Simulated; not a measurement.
A set of 12 reactions (ligand exchange), with CCSD(T)/CBS values in kJ/mol:

```json
{"reaction": "`C[SiH](Cl)[NH][AlH2]` + `C=N` → `C=N[SiH](C)Cl` + `[NH2][AlH2]`", "ΔE": "18.0"}
{"reaction": "`C[SiH](F)S[SiH](O)O` + `BO` → `BO[SiH](C)F` + `O[SiH](O)S`", "ΔE": "-24.2"}
{"reaction": "`C[B](C)[SnH3]` + CH₃SH → `C[S][SnH3]` + `CBC`", "ΔE": "-59.7"}
{"reaction": "`C=C([SiH3])CC` + `CCCO` → `CCCO[SiH3]` + `C=CCC`", "ΔE": "-91.2"}
{"reaction": "`C[SiH2]C[SiH2]O` + NH₃ → `C[SiH2]N` + `C[SiH2]O`", "ΔE": "-39.1"}
{"reaction": "`CB(C)[SeH]` + HCl → `CB(Cl)[SeH]` + CH₄", "ΔE": "-85.9"}
{"reaction": "`[CH3][Ge][O][SiH3]` + `OB(O)[SiH3]` → `OB([SiH3])O[SiH3]` + `[CH3][Ge][OH]`", "ΔE": "-1.3"}
{"reaction": "`[BH2][SbH][TeH]` + `OC(F)Cl` → `BOC(F)Cl` + `[SbH2][TeH]`", "ΔE": "-106.9"}
{"reaction": "`C[SiH2][CH2][GeH3]` + `O[SiH2]F` → `C[SiH2]O[SiH2]F` + `[CH3][GeH3]`", "ΔE": "-107.4"}
{"reaction": "`C[SiH](Cl)[Al]([F])[Cl]` + `O[Si](O)(O)O` → `O[Si](O)(O)[O][Al]([F])[Cl]` + `C[SiH2]Cl`", "ΔE": "-153.8"}
{"reaction": "`B[CH2][GaH2]` + `CCO` → `BOCC` + `[CH3][GaH2]`", "ΔE": "-112.9"}
{"reaction": "`B[SiH](O)[SiH3]` + `OC1[SiH2]S1` → `[SiH3]OC1[SiH2]S1` + `B[SiH2]O`", "ΔE": "-77.0"}
```

Gas-phase electronic energies from the program, PBE0-D4/def2-TZVP geometries. CCSD(T)/CBS is the MP2 limit (def2-TZVPP, def2-QZVPP) plus CCSD(T) − MP2 in def2-TZVPP, frozen cores. This one scheme is used for every species. Functionals use def2-TZVPP. B3LYP here is the variant with VWN-RPA as its local correlation; programs differ in this. def2 core potentials past Kr. For Ga, Ge, Sb, Se, Sn, Te outer-core shells are correlated without core-valence functions, which leaves a few kJ/mol of doubt a bond. Scalar relativity is left out up to krypton. Each species was taken in one conformer, which may not be the lowest.

Give the mean, mean absolute and largest difference (level minus CCSD(T)/CBS, kJ/mol) for: PBE-D4, PBE0-D4, B3LYP-D4, ωB97X-V, ωB97M-V, PBE0, B3LYP, HF/def2-TZVPP, MP2/def2-TZVPP, CCSD(T)/def2-TZVPP, HF/def2-QZVPP, MP2/def2-QZVPP, SCS-MP2/def2-QZVPP, MP2/CBS(def2). (An estimate is asked.)

Computed: 
| level | mean | mean absolute | largest |
| --- | --- | --- | --- |
| PBE-D4 | 8.5 | 10.5 | 29.6 |
| PBE0-D4 | 5.8 | 6.7 | 19.7 |
| B3LYP-D4 | -2.8 | 3.7 | -9.9 |
| ωB97X-V | -1.3 | 2.6 | -7.6 |
| ωB97M-V | -1.7 | 2.1 | -9.0 |
| PBE0 | 4.3 | 5.7 | 20.8 |
| B3LYP | -5.5 | 6.9 | -12.2 |
| HF/def2-TZVPP | -15.4 | 16.3 | -29.6 |
| MP2/def2-TZVPP | -1.7 | 2.5 | -9.2 |
| CCSD(T)/def2-TZVPP | -0.3 | 1.6 | -5.0 |
| HF/def2-QZVPP | -16.5 | 17.4 | -31.9 |
| MP2/def2-QZVPP | -2.0 | 3.0 | -9.5 |
| SCS-MP2/def2-QZVPP | -5.0 | 5.3 | -13.4 |
| MP2/CBS(def2) | -1.5 | 3.4 | -8.7 |

The largest T1 diagnostic in the set is 0.014, for `[CH3][Ge][OH]` (customary mark 0.02).

CCSD(T)/CBS is a level of theory with its own doubt, and the functionals carry their triple-zeta basis error, so these figures describe this set and don't rank the functionals.

Wall times of runs on species here (2 to 15 atoms): PBE-D4/def2-TZVPP single point (48 runs), 0.25 to 10 s each on 2 to 4 threads, plus one NVIDIA H100 GPU for 3 of the runs; B3LYP-D4/def2-TZVPP single point (48 runs), 0.25 to 21 s each on 2 to 4 threads, plus one NVIDIA H100 GPU for 3 of the runs; B97M-V/def2-TZVPP single point (38 runs), 0.7 to 24 s each on 2 to 4 threads; CCSD(T)/def2-QZVPP single point (10 runs), 0.95 to 77 s each on 2 to 4 threads, plus one NVIDIA H100 GPU for 3 of the runs; PBE0-D4/def2-TZVP relaxation (48 runs), 0.65 s to 4 min each on 2 to 4 threads, plus one NVIDIA H100 GPU for 4 of the runs; PBE0-D4/def2-TZVP vibrational analysis (38 runs), 1.5 s to 7.9 min each on 2 to 4 threads, plus one NVIDIA H100 GPU for one of the runs. They ran on various AMD EPYC, Arm Neoverse and Intel Xeon processors (where recorded). Some hosts and some GPUs were shared, so the times are rough. The program was a development build.
